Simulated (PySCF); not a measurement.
**Electric field gradients and quadrupole coupling constants**

Compound: C3H13FSSi3.
Z-matrix (Å and degrees, GFN2-xTB geometry), rows numbered from 1:
```
F 
C   1  1.3975
Si  2  1.9212  1  107.66
C   2  1.5222  1  108.75  3   124.04
C   4  1.5281  2  112.25  1    62.99
Si  5  1.8925  4  113.13  2  -179.88
S   6  2.1546  5  105.67  4   -60.03
Si  7  2.1416  6  103.67  5  -175.13
H   2  1.0974  1  104.63  3  -118.88
H   3  1.4609  2  107.63  1   -52.17
H   3  1.4623  2  107.31  1  -172.54
H   3  1.4617  2  107.95  1    67.40
H   4  1.0915  2  108.32  1  -175.58
H   4  1.0922  2  108.53  1   -58.45
H   5  1.0925  4  108.77  2    58.07
H   5  1.0908  4  108.98  2   -57.96
H   6  1.4613  5  112.73  4    57.53
H   6  1.4610  5  111.84  4  -177.55
H   8  1.4516  7  103.01  6   176.06
H   8  1.4578  7  108.44  6   -63.98
H   8  1.4577  7  108.33  6    56.04
```

Field gradients from the PBE0/pcSseg-1 density (PySCF, non-relativistic), principal values in atomic units, ordered |Vxx| ≤ |Vyy| ≤ |Vzz|:

```tsv
atom	Vxx	Vyy	Vzz
S7	0.2874	1.3720	-1.6595
```

Task: Find the asymmetry η = (Vxx − Vyy)/Vzz and the couplings χ = eQV/h (234.96 MHz × Q in barn × V in au), with Q(33S) = −0.0678 b.

Result: 
```json
{"atom": "S7", "environment": "sulfur bonded to 2 Si", "nucleus": "33S", "η": "0.65", "χzz (MHz)": "26.44", "χxx (MHz)": "-4.58", "χyy (MHz)": "-21.86"}
```

The tensor is traceless: Vxx + Vyy + Vzz = 0.

Task: What is Vzz at S7 in SI units (1 au = 9.71736 × 10²¹ V/m²)?

Result: -1.6595 au = -16.125 × 10²¹ V/m².

Were the hydrogens deuterons (Q(2H) = 0.00286 b), χzz would run from 109 kHz (H11, H18, H17, H12 and 1 more) to 208 kHz (H16).

Geometry: GFN2-xTB, one conformer, isolated molecule. GFN2-xTB bond lengths can be off by several hundredths of an ångström, more for odd bonds, and the gradients follow them. The small basis limits the accuracy of the gradients.

These values come from a run that also computed NMR shieldings. Hardware: one thread, Arm Neoverse V2 (aarch64), no GPU, shared host. Cost: 59 s of wall time (grids of density and orbitals included), 1.1 GiB resident at most.
